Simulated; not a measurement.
Someone proposes this structure and relaxes it. [GeCl4]+ (intended: bonds Cl1–Ge2, Ge2–Cl3, Ge2–Cl4, Ge2–Cl5), positions of Ge2 and Cl5 exchanged.

```xyz
5

Cl    -0.9538    -1.5190    -1.1448
Ge    -0.8495     0.0600     1.9482
Cl     2.0761    -0.4258     0.1481
Cl    -0.2708     1.8840    -0.9506
Cl    -0.0020     0.0007    -0.0010
```
Charge +1, spin multiplicity 2.

Problem. Where does a relaxation with B3LYP (VWN5)/def2-TZVP, unrestricted take it?

Solution. After 65 energy evaluations the energy has fallen by 158.3 kcal/mol and it ends as a complex of Cl2Ge + Cl2 (closest contact Cl4···Cl5 3.1 Å, total charge +1). Against the start: No longer counted as bonds: Ge2–Cl5 (2.13 → 5.13 Å), Cl3–Cl5 (2.13 → 5.82 Å), Cl4–Cl5 (2.13 → 3.05 Å). Newly counted as bonds: Ge2–Cl3 (3.47 → 2.13 Å), Ge2–Cl4 (3.47 → 2.18 Å). The end point (C1): not tested (no Hessian).

Final geometry:
```xyz
5

Cl    -2.4549    -1.4558    -2.6662
Ge     0.6556     1.3493     2.1573
Cl     2.7000     0.7649     2.2561
Cl    -0.3308     0.4884     0.4104
Cl    -0.5699    -1.1469    -2.1577
```

At the end point <S²> = 0.75. Which piece holds the charge and spin is not read from the run. Distances between the pieces and their soft modes are only loosely converged. Bonds are judged by distance (1.2 times the sum of covalent radii, 1.32 for bridging hydrogen, 1.5 where pieces are held stiffly; atoms across a flat four-ring of two O, N, S or halogen bridges, and doubly bridged s-block atoms, are not joined).
